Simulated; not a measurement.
`CCc1cccc(C)c1` → 9 C• + 12 H•  (atomization)

Calculated with an electronic-structure code (gas phase, PBE0-D4/def2-TZVP geometries, no zero-point term in ΔE). CCSD(T)/CBS adds triple-zeta CCSD(T) − MP2 to the extrapolated MP2 energy (def2 sets, frozen cores). This one scheme is used for every species, atoms too. For atomizations the MP2-based limit and the directly extrapolated one differ by several kJ/mol either way, and by 10 to 25 for some Ge, Se and Sn compounds, so smaller differences from it don't rank the levels. DFT in def2-TZVPP. B3LYP here is the variant with VWN-RPA as its local correlation; programs differ in this. Open shells (•) are unrestricted, without spin–orbit coupling. Spin–orbit coupling would lower the free atoms: a little for C. One conformer a species, not always the lowest.

`CCc1cccc(C)c1`:

Z-matrix (Å, degrees):
```
C
C 1 1.525
H 1 1.093 2 111.2
H 1 1.093 2 110.8 3 -120.3
H 1 1.093 2 110.8 3 120.3
C 2 1.501 1 112.3 3 179.9
H 2 1.094 1 109.4 3 58.2
H 2 1.094 1 109.4 3 -58.3
C 6 1.391 2 120.7 1 89.0
C 6 1.391 2 120.9 1 -89.1
C 9 1.391 6 122.0 2 -177.8
H 9 1.087 6 119.0 2 2.6
C 10 1.386 6 120.4 2 178.0
H 10 1.085 6 119.6 2 -2.5
C 11 1.391 9 118.3 6 -0.3
C 11 1.499 9 120.8 6 178.7
H 13 1.084 10 119.9 6 179.4
H 15 1.085 11 119.6 9 -179.3
H 16 1.092 11 111.4 9 30.3
H 16 1.095 11 110.9 9 -89.2
H 16 1.092 11 111.4 9 151.3
```

Q: What is ΔE at CCSD(T)/CBS? (An estimate is asked.)

A: the program gave: +97.62 eV.

Q: What do these levels give: B2PLYP, PBE-QIDH, B3LYP, BHLYP, LC-ωPBE, HF/def2-TZVPP? (Estimate.)

A: Computed: B2PLYP 97.12, PBE-QIDH 98.29, B3LYP 97.18, BHLYP 94.88, LC-ωPBE 97.98, HF/def2-TZVPP 73.63 eV.

Largest T1 diagnostic among the species: 0.010.

From r2SCAN to r2SCAN0 (25 % exact exchange), in def2-TZVPP and without D4, ΔE moves by −1.14 eV: exact exchange takes away binding that semilocal exchange gives to molecules. In def2-TZVPP, CCSD(T) changes the Hartree–Fock value by +21.91 eV (the triples alone add +1.54 eV) and MP2 changes it by +23.95 eV; breaking electron pairs costs correlation energy, which Hartree–Fock lacks. Leaving LDA and LC-ωPBE aside and taking each functional with its dispersion term where it has one, the values, not all of them listed here, spread over 5.22 eV, from BHLYP-D4 to PBE-D4. LDA lies +11.81 eV from PBE without D4, its usual overbinding.

Wall-clock times of runs on species here (21 atoms): PBE0-D4/def2-TZVPP single point, 2.5 s; BHLYP-D4/def2-TZVPP single point, 2.7 s; LC-wPBE/def2-TZVPP single point, 2.8 s; PBE-D4/def2-TZVPP single point, 2.9 s; PBE0-D4/def2-TZVP relaxation, 9.5 s; CCSD(T)/def2-TZVPP single point, 28 s. They ran on one NVIDIA H100 GPU, with 2 threads of AMD EPYC 7R13. The hosts and some GPUs were shared with other jobs. The program was a development build.
